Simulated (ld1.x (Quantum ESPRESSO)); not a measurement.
## How hard is this astatine TM potential?

| Property | Result |
| --- | --- |
| Element | At |
| Generator | ld1.x (Quantum ESPRESSO) 7.5 |
| Type | norm-conserving Troullier–Martins (Kleinman–Bylander form) |
| Functional | PBE |
| Relativity | scalar-relativistic |
| Frozen core | [Xe] 4f14 5d10 |
| Valence charge | 7 |
| Reference configuration | 6s1 6p6 |
| Partial waves | 6s (bound): rc 1.55 bohr; 6d channel at 0.1 Ry: rc 1.85 bohr; 6p (bound): rc 1.80 bohr |
| Local potential | the p channel |
| Core correction | none |

The pseudo-atom Hamiltonian at the reference potential is diagonalised in spherical Bessel functions j_l(qr) that vanish at 20 bohr, with q² up to the cutoff. All-electron valence levels (Ry): 6s -1.4931, 6p -0.5358.

Q: How do the lowest levels (Ry) of each channel move with the cutoff, and are there ghosts?

A:

```csv
cutoff (Ry),s #1,s #2,s #3,d #1,p #1,p #2,f #1,f #2,Σ f·Δε (mRy)
8,-1.4323,-0.4014,-0.0146,0.0376,-0.5054,0.0265,0.1146,0.2376,242.8
15,-2.0919,-1.4395,-0.0491,0.0358,-0.5155,0.0261,0.1146,0.2376,175.0
21,-2.5191,-1.4587,-0.0495,0.0338,-0.5194,0.0260,0.1146,0.2376,132.2
35,-2.5462,-1.4862,-0.0509,0.0327,-0.5343,0.0253,0.1146,0.2376,15.7
50,-2.5573,-1.4884,-0.0511,0.0295,-0.5348,0.0252,0.1146,0.2376,10.2
70,-2.5729,-1.4921,-0.0514,-0.0028,-0.5355,0.0252,0.1146,0.2376,2.1
90,-2.5750,-1.4924,-0.0515,-0.5810,-0.5356,0.0252,0.1146,0.2376,1.3
120,-2.5818,-1.4929,-0.0515,-2.6593,-0.5357,0.0252,0.1146,0.2376,0.4
400,-2.5837,-1.4931,-0.0515,-3.4471,-0.5357,0.0252,0.1146,0.2376,0.0
```

Result: ghost states, extra bound levels that the all-electron valence spectrum of the same l lacks: d at -46.9 eV, s at -35.2 eV (a true bound ghost makes a file unfit for plane-wave use); 10 mRy is reached at 55 Ry and 1 mRy at 100 Ry.

Run time: the run behind this took 2 s on one thread (processor not recorded).
